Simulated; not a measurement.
Input (B3LYP/def2-TZVPD):

Input:
```yaml
crystal:
  periodic: [false, false, false]
  atoms:
    - {symbol: B, position_ang: [0.75463725, 0.20854978, 0.04226581]}
    - {symbol: N, position_ang: [-0.50761348, -0.14028287, -0.02843047]}
    - {symbol: H, position_ang: [1.87925560, 0.51934666, 0.10525356]}
    - {symbol: H, position_ang: [-1.28046013, 0.52232676, 0.05508646]}
    - {symbol: H, position_ang: [-0.81868737, -1.10244223, -0.17265575]}
basis:
  gaussian:
    orbitals: def2-TZVPD
hamiltonian:
  xc: {name: B3LYP}
magnetization: {spin_polarized: true, initial_magnetization: 1}
```

Output:

```
WARN dft: RAYON_NUM_THREADS=1 ignored (pool sized by the plan → 1); use --threads N
Functional definition: B3LYP
integrals: 0.02 GiB planned
497 factors; their error is unknown
mean field: 0.28 GiB planned
mean field evaluation 1: about -2207.8603 eV, gradient 4.2e1 eV
mean field evaluation 2: about -2198.0414 eV, gradient 6.0e1 eV
mean field evaluation 4: about -2214.4249 eV, gradient 2.5e0 eV
mean field evaluation 8: about -2214.4602 eV, gradient 5.1e-2 eV
mean field evaluation 16: about -2214.4597 eV, gradient 6.9e-5 eV
mean field -2214.45970372 eV, -81.3798930970 hartree, gradient 6.9e-5 eV, S^2 0.754665; 0 other end points of the search recorded, 0 dependent functions left out
reference -2214.45992558 eV, -81.3799012500 hartree; 8, 7 occupied and 93, 94 virtual orbitals, 497 factors
Total energy: -2214.45992558 eV, -81.3799012500 hartree
```
